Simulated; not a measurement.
Results of a calculation; reference values are marked as such.
Problem. Am XLII, 54 electrons, occupied as [Kr] 4d10 4f8. Code: a radial shooting solver on a logarithmic mesh with Libxc functionals. Model: scalar-relativistic Kohn-Sham, PBE, spin-polarised, spherical densities, finite nucleus; open shells are filled with parallel spins first (spin-orbit coupling, left out, can overturn this in heavy ions); Fermi nuclear charge, rms radius 5.9048 fm. Some entries of the table are withheld. Estimate them.

orbital,occ.,eigenvalue (eV),<r> (bohr)
1s down,1,-127023.0,0.01301
1s up,1,-127023.0,0.01301
2s up,1,-25351.93,0.05459
2s down,1,-25351.58,0.05458
2p up,3,-21121.78,0.05130
2p down,3,-21121.45,0.05130
3s up,1,-7643.686,0.1405
3s down,1,-7634.391,0.1404
3p up,3,-6475.107,0.1453
3p down,3,-6465.131,0.1451
3d up,5,-5513.918,0.1322
3d down,5,-5506.191,0.1320
4s up,1,-3053.444,0.2949
4s down,1,-3040.186,0.2953
4p up,3,-2654.011,(1)
4p down,3,-2641.833,(2)
4d up,5,-2280.128,0.3192
4d down,5,-2268.009,0.3199
4f up,7,(3),0.3000
4f down,1,(4),0.3009

Solution. 
(1) 4p up <r> (bohr): 0.3148
(2) 4p down <r> (bohr): 0.3153
(3) 4f up eigenvalue (eV): -1912.266
(4) 4f down eigenvalue (eV): -1897.912

The calculation behind this took 0.22 s on one thread (processor not recorded).
